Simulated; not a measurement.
All-electron atom: Lr3+ in [Rn] 5f14 (the NIST ground configuration). All-electron calculation, Dirac Kohn-Sham, PW91, spin-unpolarised, spherical densities, finite nucleus; Fermi nuclear charge, rms radius 5.95 fm (estimated from 0.836 A^(1/3) + 0.57 fm). Program: a radial shooting solver on a logarithmic mesh with Libxc functionals.

Spin-orbit splittings of the eigenvalues, e(l+1/2) - e(l-1/2), with zeta = 2 splitting/(2l+1) and mean radii in bohr:

| shell | occ. | splitting (eV) | zeta (eV) | <r> j=l-1/2 | <r> j=l+1/2 |
|---|---|---|---|---|---|
| 2p | 6 | 6832 | 4554 | 0.03732 | 0.04918 |
| 3p | 6 | 1620 | 1080 | 0.1149 | 0.1361 |
| 3d | 10 | 303.6 | 121.4 | 0.1165 | 0.1225 |
| 4p | 6 | 445.5 | 297.0 | 0.2620 | 0.3018 |
| 4d | 10 | 77.62 | 31.05 | 0.2947 | 0.3059 |
| 4f | 14 | 21.94 | 6.268 | 0.2873 | 0.2926 |
| 5p | 6 | 118.4 | 78.91 | 0.5499 | 0.6329 |
| 5d | 10 | 17.32 | 6.928 | 0.6868 | 0.7147 |
| 5f | 14 | 2.671 | 0.7631 | 0.9690 | 1.001 |
| 6p | 6 | 18.74 | 12.49 | 1.296 | 1.560 |
| 6d | 0 | 1.230 | 0.4919 | 2.204 | 2.314 |
| 7p | 0 | 2.935 | 1.957 | 3.233 | 3.664 |

The run behind this took 0.24 s on one thread (processor not recorded).
